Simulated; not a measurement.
All-electron atom: the cadmium ion Cd21+ in [Ar] 3d9 (the NIST ground configuration).

Method: scalar-relativistic Kohn-Sham, AM05, spin-polarised, spherical densities, point nucleus; open shells are filled with parallel spins first (spin-orbit coupling, left out, can overturn this in heavy ions); computed with a radial shooting solver on a logarithmic mesh with Libxc functionals.

Energy parts (hartree):
total: -5386.23729
kinetic: 5611.23464
electron-nucleus: -12348.99517
Hartree: 1479.54087
exchange-correlation: -128.01762

Orbitals (lengths in bohr, moments of r in powers of bohr; r(90%) holds 90 % of the orbital's charge):
orbital  occ.  eigenvalue (hartree)  r(90%)  <1/r>
1s up       1             -997.9603  0.0546  50.60
1s down     1             -997.9584  0.0546  50.60
2s up       1             -168.3541   0.203  11.53
2s down     1             -168.2712   0.203  11.54
2p up       3             -153.6437   0.187  11.13
2p down     3             -153.5799   0.186  11.13
3s up       1             -49.04311   0.514  4.165
3s down     1             -48.94941   0.514  4.161
3p up       3             -44.20483   0.519  3.986
3p down     3             -44.10945   0.519  3.982
3d up       5             -36.80696   0.499  3.780
3d down     4             -36.69477   0.500  3.776

The highest occupied level is 3d down at -998.52 eV. The density falls to 0.001 e/bohr^3 at r = 1.10 bohr. For comparison, the ionisation energy in NIST's Atomic Spectra Database is 1026 eV (theoretical). In exact Kohn-Sham theory the highest level is minus the ionisation energy, but local and semilocal functionals leave it too shallow, through self-interaction and a potential that decays too fast; potentials with the right tail come closer.

Run time: the run behind this took 0.11 s of wall time on one thread (processor not recorded).
